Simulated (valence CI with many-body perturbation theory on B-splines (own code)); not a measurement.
The numbers below are computed, except where a source is named.
# Sensitivity of CI+MBPT for Ac⁴⁹⁺

Level of theory: relativistic CI+MBPT: four valence electrons over a frozen Dirac-Fock core [Kr], a basis of 6 s, 6 p, 5 d, 5 f, 1 g functions for each j, with the one-electron correlation potential Σ1, the two-electron term Σ2, the three-electron term Σ3, Breit, model QED; selected CI, second order for the rest, scaled by the run's own slope (own B-spline code, finite nucleus).

No measured spectrum was set against this ion. As an estimate, large intervals hold to a few tenths of a per cent, small ones and those within an open d or f shell to about a per cent. Only levels of the ground parity were solved; by the run's estimate the other parity begins above the list, which can be wrong where configurations are misplaced.

The reference run has the lowest level (4d3/2^4) J=0 and an ionisation energy of 2763.68 eV. Its largest variational space holds 8694 state functions.

Levels are named by their leading jj configuration (3d3/2^4 stands for four electrons in 3d with j = 3/2), which in mixed levels can hold well under half, so a name can repeat and another be missing. Letters in brackets count levels of one name in rising energy.

Changed runs:
A. scale of Σ2 1 → 0; box radius (bohr) 2.9866 → 1.53
B. size limit of the variational space 10000 → 1500; second order for the rest on → off
C. highest l with Σ1, explicit Σ2 and valence Breit (higher l get mean screening factors) 3 → 0
D. box radius (bohr) 2.9866 → 0.66 (bad on purpose)

Excitation energies of the reference run in cm⁻¹, and shifts in cm⁻¹:

```
                    Level  Reference      A        B      C       D
      (4d3/2^3 4d5/2) J=1     355875   -849     +211  -1453        
      (4d3/2^3 4d5/2) J=4     408428  +2407     +687  +4037        
      (4d3/2^3 4d5/2) J=2     420180  +1503     +735  +1817        
      (4d3/2^3 4d5/2) J=3     432639  +2644     +685  +3164        
(4d3/2^2 4d5/2^2) J=2 [a]     747806   -875     +388  -1898        
(4d3/2^2 4d5/2^2) J=0 [a]     748359  -2258     +4.3  -3841        
(4d3/2^2 4d5/2^2) J=4 [a]     763220   +620     +521  +1224        
(4d3/2^2 4d5/2^2) J=3 [a]     768372   +711     +555   +431        
    (4d3/2^2 4d5/2^2) J=5     786740  +2901     +423  +4624        
    (4d3/2^2 4d5/2^2) J=6     801851  +4309     +248  +7487        
    (4d3/2^2 4d5/2^2) J=1     805164   +689     +445    -81        
(4d3/2^2 4d5/2^2) J=3 [b]     816928  +2446     +696  +2770        
   Ionisation energy (eV)    2763.68  -2.64  +0.0012  +2.63  -26.96
```

A blank means that the level has no clear partner in that run.

Time and hardware: 5 timed runs behind this took 21 to 44 s of wall time each (median 37 s), on one thread of Arm Neoverse V1. The hosts were shared with other jobs.
